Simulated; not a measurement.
Results of a calculation; reference values are marked as such.
Pb, 82 electrons, occupied as [Xe] 4f14 5d9 6s2 6p2 7s1 (not the ground configuration). Code: a radial shooting solver on a logarithmic mesh with Libxc functionals. Model: Dirac Kohn-Sham, PBE, spin-unpolarised, spherical densities, finite nucleus; open shells are shared between the two j in proportion to 2j + 1; Fermi nuclear charge, rms radius 5.5012 fm.

Normalised radial functions P(r) = r R(r) (large component), r in bohr:

r,6s1/2,7s1/2
0.001028,0.0359,0.0105
0.00145,0.0453,0.0133
0.002045,0.0562,0.0165
0.002885,0.0679,0.0200
0.00407,0.0787,0.0232
0.00574,0.0855,0.0252
0.008097,0.0833,0.0245
0.01142,0.0652,0.0192
0.01611,0.0248,0.0073
0.02273,-0.0375,-0.0110
0.03206,-0.1041,-0.0306
0.04522,-0.1316,-0.0387
0.06379,-0.0677,-0.0199
0.08998,0.0837,0.0246
0.1269,0.1878,0.0552
0.179,0.0631,0.0184
0.2525,-0.2077,-0.0612
0.3562,-0.2092,-0.0609
0.5025,0.1806,0.0544
0.7088,0.4035,0.1163
1.008,0.0034,-0.0095
1.422,-0.5965,-0.1773
2.005,-0.7887,-0.1665
2.829,-0.5347,0.0559
3.99,-0.2049,0.3213
5.628,-0.0418,0.4430
7.939,-0.0038,0.3498
11.2,-0.0001,0.1565
15.8,0.0000,0.0362
22.28,0.0000,0.0036
31.43,0.0000,0.0001

6s1/2: eigenvalue -17.089 eV, 5 radial nodes at r = 0.0187, 0.0754, 0.194, 0.437, 1.01 bohr, <r> = 2.18 bohr, 90 % of the charge inside 3.16 bohr. 7s1/2: eigenvalue -1.852 eV, 6 radial nodes at r = 0.0187, 0.0754, 0.194, 0.435, 0.990, 2.64 bohr, <r> = 6.60 bohr, 90 % of the charge inside 9.64 bohr.

Timing: the run behind this took 0.19 s on one thread (processor not recorded).
